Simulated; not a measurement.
Species: Ru+. Configuration: [Kr] 4d7.

All-electron calculation, non-relativistic Kohn-Sham, B86b exchange with PBE correlation, spin-polarised, spherical densities, point nucleus; open shells are filled with parallel spins first (spin-orbit coupling, left out, can overturn this in heavy ions); relativity is left out, which matters for an element this heavy. Program: a radial shooting solver on a logarithmic mesh with Libxc functionals.

Energy parts (hartree):
| part | energy |
|---|---|
| total | -4443.54158 |
| kinetic | 4441.55134 |
| electron-nucleus | -10567.95352 |
| Hartree | 1814.10028 |
| exchange-correlation | -131.23968 |

Orbitals (lengths in bohr, moments of r in powers of bohr; r(90%) holds 90 % of the orbital's charge):
orbital  occ.  eigenvalue (hartree)  r(90%)
1s down     1             -784.2867  0.0616
1s up       1             -784.2865  0.0616
2s up       1             -110.9226   0.232
2s down     1             -110.9072   0.232
2p up       3             -102.6408   0.210
2p down     3             -102.6296   0.210
3s up       1             -19.66842   0.611
3s down     1             -19.66138   0.611
3p up       3             -16.42059   0.615
3p down     3             -16.41226   0.615
3d up       5             -10.44794   0.610
3d down     5             -10.43456   0.609
4s up       1              -2.92400    1.53
4s down     1              -2.85316    1.52
4p up       3              -1.96232    1.69
4p down     3              -1.88836    1.69
4d up       5              -0.49805    2.59
4d down     2              -0.42599    2.69
5s up       0              -0.37907    4.59
5s down     0              -0.34439    4.78
5p up       0              -0.22788    5.87
5p down     0              -0.20534    6.20

The highest occupied level is 4d down at -11.592 eV. The spin density at the nucleus is -1.1145 e/bohr^3 (1s -0.0140, 2s -0.3871, 3s 0.1428, 4s -0.8562). Virial ratio -V/T = 2.00045. Spin moment in Bohr magnetons: 3. For comparison, the ionisation energy in NIST's Atomic Spectra Database is 16.8 eV (semi-empirical). In exact Kohn-Sham theory the highest level is minus the ionisation energy, but local and semilocal functionals leave it too shallow, through self-interaction and a potential that decays too fast; potentials with the right tail come closer. Summed over all electrons, <r^2> = 37.45 bohr^2, which gives a Langevin (diamagnetic) susceptibility term of -29.7 x 10^-6 cm^3/mol.

The run behind this needed 0.2 s of wall time on one thread (processor not recorded).
